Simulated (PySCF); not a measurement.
CH10OSi3.
SMILES: `C[SiH2][SiH2]O[SiH3]`

Computed with PySCF at PBE0/def2-SVPD, non-relativistic, on one gas-phase PBE0-D3(BJ)/def2-SVP geometry that isn't relaxed in the solvent. The solvent is an IEF-PCM continuum (Bondi radii, 1.10 Å for H, scaled by 1.2), and excitations are vertical TDDFT with non-equilibrium linear response and a frozen core. Only the electrostatic response of the medium enters.

Gas-phase singlets (H = HOMO, L = LUMO):

```json
{"state": "S1", "E (eV)": "5.818", "λ (nm)": "213", "f": "0.013", "leading configurations": "H→L 98%"}
{"state": "S2", "E (eV)": "6.728", "λ (nm)": "184", "f": "0.001", "leading configurations": "H-1→L 96%"}
{"state": "S3", "E (eV)": "6.917", "λ (nm)": "179", "f": "0.004", "leading configurations": "H→L+1 95%"}
{"state": "S4", "E (eV)": "7.101", "λ (nm)": "175", "f": "0.030", "leading configurations": "H→L+2 93%"}
{"state": "S5", "E (eV)": "7.330", "λ (nm)": "169", "f": "0.033", "leading configurations": "H-2→L 48%, H→L+3 33%"}
```

**Question.** How does the list change in dichloromethane (ε = 8.93)?

**Answer.** 
```
state  E (eV)  λ (nm)      f  leading configurations  change by rank (eV)
   S1   5.817     213  0.019                 H→L 98%               -0.001
   S2   6.766     183  0.002               H-1→L 96%               +0.038
   S3   6.947     178  0.010               H→L+1 95%               +0.030
   S4   7.087     175  0.049               H→L+2 94%               -0.014
   S5   7.323     169  0.105    H→L+3 44%, H-3→L 27%               -0.007
```

**Question.** What are the lowest 5 singlets in acetonitrile (ε = 35.69)?

**Answer.** 
| state | E (eV) | λ (nm) | f | leading configurations | change by rank (eV) |
| --- | --- | --- | --- | --- | --- |
| S1 | 5.821 | 213 | 0.018 | H→L 98% | +0.003 |
| S2 | 6.775 | 183 | 0.002 | H-1→L 96% | +0.047 |
| S3 | 6.957 | 178 | 0.009 | H→L+1 95% | +0.040 |
| S4 | 7.094 | 175 | 0.046 | H→L+2 93% | -0.007 |
| S5 | 7.331 | 169 | 0.097 | H→L+3 44%, H-3→L 29% | +0.001 |

**Question.** How do the frontier levels move from gas to acetonitrile?

**Answer.** 
```tsv
orbital	gas (eV)	solvent (eV)	change (eV)
LUMO+2	0.58	0.68	+0.10
LUMO+1	0.39	0.52	+0.13
LUMO	-0.60	-0.50	+0.10
HOMO	-7.65	-7.57	+0.08
HOMO-1	-8.65	-8.62	+0.03
HOMO-2	-9.24	-9.15	+0.09
HOMO-3	-9.35	-9.18	+0.17
```

The HOMO–LUMO gap goes from 7.06 to 7.07 eV. Rows go by rank; for HOMO-3 and HOMO-2 the atom shares or the degeneracy differ between the runs, so the row needn't follow one orbital.

Rough CPU time on one thread of a shared machine: about 50 s. This is the whole response run at PBE0/def2-SVPD in acetonitrile, SCF included.

The values belong to the conformer `[CH3:1][SiH2:2][SiH2:3][O:4][SiH3:5]`: C1–Si2–Si3–O4 -179°, Si2–Si3–O4–Si5 -50°.

Run times: 3 timed runs behind this (TDDFT PBE0/def2-SVPD; inputs of 15 atoms) took 52 to 60 s of wall time each, on one thread (processor not recorded).
